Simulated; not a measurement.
Input for the program:
Input:
```yaml
crystal:
  periodic: [false, false, false]
  atoms:
    - {symbol: Si, position_ang: [-0.00000000, -0.00000000, -0.55809941]}
    - {symbol: O, position_ang: [0.00000000, 0.00000000, 0.97667397]}
basis:
  gaussian:
    orbitals: 6-31G__.json
magnetization: {spin_polarized: true, initial_magnetization: 2}
correlation: {method: mp2}
```
The basis file holds 6-31G** in the JSON format of the Basis Set Exchange. The run is of triplet SiO, an excited state (the ground state is a singlet), and leaves the six core orbitals uncorrelated.

**Question.** What does this run give for the MP2 correlation energy, SCF-reference <S^2>?

**Answer.** 
The MP2 correlation energy is -0.1840 Eh and the SCF-reference <S^2> is 2.022.
